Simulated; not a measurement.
Effect of the nuclear size on the francium ion Fr52+, [Ar] 3d10 4s2 4p5. Method: Dirac Kohn-Sham, relativistic LDA (MacDonald-Vosko exchange, VWN5 correlation), spin-unpolarised, spherical densities, finite nucleus; open shells are shared between the two j in proportion to 2j + 1; Fermi nuclear charge, rms radius 5.6951 fm; computed with a radial shooting solver on a logarithmic mesh with Libxc functionals. The rms radius is varied about that value; shifts are against it.

rms radius (fm)	total energy shift (eV)	density at nucleus (e/bohr^3)	1s1/2 shift (meV)	2s1/2 shift (meV)	3p1/2 shift (meV)	4s1/2 shift (meV)	4p1/2 shift (meV)	4p3/2 shift (meV)	5s1/2 (empty) shift (meV)
5.0402	-47.3	4.276e+06	-18500	-2950	-34.8	-237	-11.9	12.0	-106
5.4388	-18.9	4.117e+06	-7360	-1180	-13.9	-94.4	-4.77	4.80	-42.3
5.6951	0	4.024e+06	0.000	0.000	0.000	0.000	0.000	0.000	0.000
6.2134	39.5	3.854e+06	15400	2460	29.2	197	10.0	-10.0	88.4
6.874	92.3	3.664e+06	36000	5760	68.4	461	23.5	-23.5	206

Slopes of the eigenvalues against <r^2> in GHz/fm^2, as finite differences over the two radii next to the reference (eigenvalue slopes, not the field-shift constants of lines): 1s1/2 610000, 2s1/2 97600, 3p1/2 1150, 4s1/2 7820, 4p1/2 396, 4p3/2 -398, 5s1/2 (empty) 3500.

Timing: 5 timed runs behind this took 0.1 s of wall time each, on one thread (processor not recorded).
